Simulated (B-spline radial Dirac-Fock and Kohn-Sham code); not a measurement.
## Form factor and incoherent scattering function of Pr⁺

System: praseodymium as Pr⁺ in the configuration [Xe] 4f3 6s1.

Model: relativistic Hartree-Fock (Dirac-Fock) wave functions, averaged over the configuration. Program: a radial B-spline solver. f₀ is the Fourier transform of the spherical electron density, S the Waller-Hartree incoherent function, and s = sin θ/λ. The electron scattering factor follows from the Mott-Bethe formula f_e = 0.023934 Å⁻¹·(Z − f₀)/s².

```
s (Å⁻¹)      f₀       S  f_e (Å)
      0  58.000   0.000        –
   0.04  57.280   0.920   25.722
   0.05  56.901   1.358   20.094
   0.07  55.965   2.334   14.824
   0.09  54.855   3.360   12.247
   0.11  53.634   4.400   10.614
   0.14  51.684   5.977    8.933
   0.18  48.986   8.053    7.398
   0.22  46.282  10.026    6.289
   0.28  42.432  12.793    5.058
   0.35  38.478  15.715    4.010
   0.45  33.840  19.169    2.974
   0.56  29.691  22.255    2.237
   0.71  25.098  25.951    1.610
   0.89  21.008  29.917    1.148
   1.13  17.501  34.385    0.778
   1.42  14.716  38.384    0.526
    1.8  11.632  41.967    0.350
   2.27   8.481  45.155    0.235
   2.86   6.150  48.092    0.155
   3.61   4.858  50.719    0.099
   4.56   3.872  52.948    0.063
   5.75   2.787  54.660    0.041
```

f₀ starts at the number of electrons, 58, and has fallen to half at s ≈ 0.58 Å⁻¹. The sum of ⟨r²⟩ over the electrons is 63.70 bohr². For an ion f_e diverges as s goes to zero, because of the net charge.

Values without a named source are computed, but for edge energies of neutral atoms, which are taken from tables.
